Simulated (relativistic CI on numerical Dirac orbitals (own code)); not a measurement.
# Sensitivity of the levels of Cn³⁵⁺ to α and to the nuclear radius

Computed by Dirac-Coulomb-Breit CI, separate exchange-only KLI orbitals for each configuration, derivatives by finite differences, unscaled Slater integrals, QED left out (own radial code, finite nucleus).

Configuration list (outside the closed core [Kr] 4d10 4f14): 5s2.5p6.5d9, 5s2.5p6.5d8.5f, 5s2.5p5.5d10, 5s2.5p6.5d8.6s, 5s2.5p5.5d9.5f, 5s.5p6.5d10, 5s2.5p6.5d7.5f.6s, 5s2.5p6.5d7.6s2. Levels of other configurations are missing.

With x = (α/α₀)² − 1 an excitation energy changes as ω = ω₀ + qx; K = 2q/ω₀ is the relative enhancement. Terms are leading LS components, so labels can repeat. The field-shift factor is F = δν/δ⟨r²⟩ for the transition from the lowest level.

Lowest level 5s2.5p6.5d9 2D_5/2.

| Level | ω₀ (cm⁻¹) | q (cm⁻¹) | K | F (GHz/fm²) |
| --- | --- | --- | --- | --- |
| 5s2.5p6.5d9 2D_3/2 | 301904 | 307500 | 2.04 | 115 |
| 5s2.5p6.5d8.5f 4D°_5/2 | 1605549 | -10150 | -0.0126 | 292 |
| 5s2.5p6.5d8.5f 4P°_3/2 | 1606114 | 56980 | 0.071 | 309 |
| 5s2.5p6.5d8.5f 4F°_7/2 | 1618524 | -4954 | -0.00612 | 296 |
| 5s2.5p6.5d8.5f 2I°_13/2 | 1636337 | -11570 | -0.0141 | 293 |
| 5s2.5p6.5d8.5f 4G°_9/2 | 1640349 | -7623 | -0.00929 | 300 |
| 5s2.5p6.5d8.5f 2F°_5/2 | 1641148 | -4794 | -0.00584 | 300 |
| 5s2.5p6.5d8.5f 4H°_11/2 | 1650043 | -8338 | -0.0101 | 298 |
| 5s2.5p5.5d10 2P°_3/2 | 1658735 | 223900 | 0.27 | 361 |
| 5s2.5p6.5d8.5f 2G°_7/2 | 1663728 | -6563 | -0.00789 | 302 |
| 5s2.5p6.5d8.5f 2D°_3/2 | 1665900 | -2793 | -0.00335 | 311 |
| 5s2.5p6.5d8.5f 2H°_9/2 | 1679911 | -9639 | -0.0115 | 306 |
| 5s2.5p6.5d8.5f 2P°_1/2 | 1684278 | -11060 | -0.0131 | 309 |

At this charge energies of transitions that change n are usually good to better than 1 %, and those within a shell (Δn = 0) to a few per cent.
